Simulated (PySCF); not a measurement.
Atom-mapped SMILES (the numbers label the heavy atoms): `[F:1][CH2:2]/[CH:3]=[CH:4]/[CH2:5][CH2:6][C:7]([F:8])([F:9])[F:10]` (H(Xn): hydrogen on atom n).

Single conformer, no solvent model, equivalent nuclei averaged, no relativistic terms. Geometry: PBE0-D3(BJ)/def2-SVP; σ from GIAO-CAM-B3LYP/pcSseg-1; PySCF.

Referencing at the same level of theory: 13C (σref 182.45), 1H (σref 31.33) vs TMS; CFCl3 for 19F (σref 189.10).

```
    atoms  nucleus  count  δ (ppm)
F8/F9/F10      19F      3    -73.2
       C5      13C      1     29.1
       C3      13C      1    139.0
    H(C6)       1H      2     1.82
       C4      13C      1    136.5
       C2      13C      1     83.9
       F1      19F      1   -245.0
    H(C5)       1H      2        ?
    H(C2)       1H      2        ?
       C6      13C      1        ?
    H(C4)       1H      1        ?
    H(C3)       1H      1     5.59
       C7      13C      1    133.8
```

Problem. Fill in the missing shifts.

Solution. 
- C6: 39.0 ppm, sp3 CH2; saturated and bonded to C and H only
- H(C4): 5.95 ppm, hydrogen on an alkene CH; a vinylic proton, deshielded by the sp2 carbon and the C=C anisotropy
- H(C2): 4.96 ppm, hydrogen on an allylic sp3 CH2 bonded to F; its carbon carries F, which withdraws density
- H(C5): 2.22 ppm, hydrogen on an allylic sp3 CH2; allylic position

Shifts are as computed, not scaled to solution data. Of 1211 compounds with measured shifts, 218 miss one by over three times the rms of a fit or turn the order of signals round; such compounds aren't used in these exercises. Unscaled 19F shifts against computed CFCl3 carry errors that often reach 10 to 50 ppm.

The CAM-B3LYP/pcSseg-1 NMR shielding run behind this (18 atoms in its input) needed 82 s on one thread of Arm Neoverse N1, with a peak memory of 1.1 GiB. The host was shared with other jobs, which can slow a run.
